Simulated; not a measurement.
C2HBCl, SMILES `C#C[B-]Cl` (singlet; the order of the spin states depends on the level) (charge -1, multiplicity 1). This singlet lies 0.06 eV below the relaxed triplet at the level B3LYP/aug-cc-pVTZ // B3LYP-D3(BJ)/def2-TZVPD; other levels give the other order.

Calculation: frozen-core CCSD(T)/aug-cc-pVQZ // B3LYP-D3(BJ)/def2-TZVPD.

Input:
```yaml
crystal:
  periodic: [false, false, false]
  atoms:
    - { symbol: C, position_ang: [-1.305046, -0.085146, 0.112716] }
    - { symbol: C, position_ang: [-0.085123, -0.167902, 0.137757] }
    - { symbol: B, position_ang: [1.409008, -0.422115, 0.294567] }
    - { symbol: Cl, position_ang: [2.344786, 0.811718, -0.754728] }
    - { symbol: H, position_ang: [-2.363625, -0.136554, 0.192603] }
basis:
  gaussian: { orbitals: aug-cc-pVQZ }
correlation:
  method: ccsd_t
total_charge: -1
```

Output:

```
Functional definition: HF
2243 factors; integrals over basis functions are off by at most 1.0e-3 eV
mean field evaluation 1: about -15249.4489 eV, gradient 2.1e1 eV
mean field evaluation 2: about -15249.5426 eV, gradient 2.1e1 eV
mean field evaluation 4: about -15251.3475 eV, gradient 3.3e0 eV
mean field evaluation 8: about -15251.4100 eV, gradient 3.9e-1 eV
mean field evaluation 16: about -15251.4115 eV, gradient 1.7e-6 eV
mean field evaluation 32: about -15245.4725 eV, gradient 2.5e1 eV
mean field -15251.41147908 eV, -560.4790340782 hartree, gradient 1.7e-6 eV, S^2 0.000000; 1 other end points of the search recorded, 0 dependent functions left out; unrestricted orbitals would lower it
8 core orbitals not correlated
reference -15251.41147908 eV, -560.4790340782 hartree; 10, 10 occupied and 352, 352 virtual orbitals, 2243 factors
second order -17.43429335 eV of doubles, -0.00000000 eV of singles
cycle   1  -17.35969851 eV  change    7.5e-2 eV  update   1.1e-1
cycle   2  -17.85724261 eV  change   -5.0e-1 eV  update   3.8e-2
cycle   3  -17.98597162 eV  change   -1.3e-1 eV  update   2.0e-2
cycle   4  -17.97520339 eV  change    1.1e-2 eV  update   6.9e-3
cycle   5  -17.97446569 eV  change    7.4e-4 eV  update   3.6e-3
cycle   6  -17.97590638 eV  change   -1.4e-3 eV  update   1.5e-3
cycle   7  -17.97602549 eV  change   -1.2e-4 eV  update   7.9e-4
cycle   8  -17.97574940 eV  change    2.8e-4 eV  update   3.6e-4
cycle   9  -17.97569397 eV  change    5.5e-5 eV  update   1.8e-4
cycle  10  -17.97582623 eV  change   -1.3e-4 eV  update   9.2e-5
cycle  11  -17.97571655 eV  change    1.1e-4 eV  update   5.0e-5
cycle  12  -17.97573377 eV  change   -1.7e-5 eV  update   2.2e-5
perturbative correction -1.04759870 eV, -0.0384985422 hartree
Total energy: -15270.43481155 eV, -561.1781286522 hartree
```
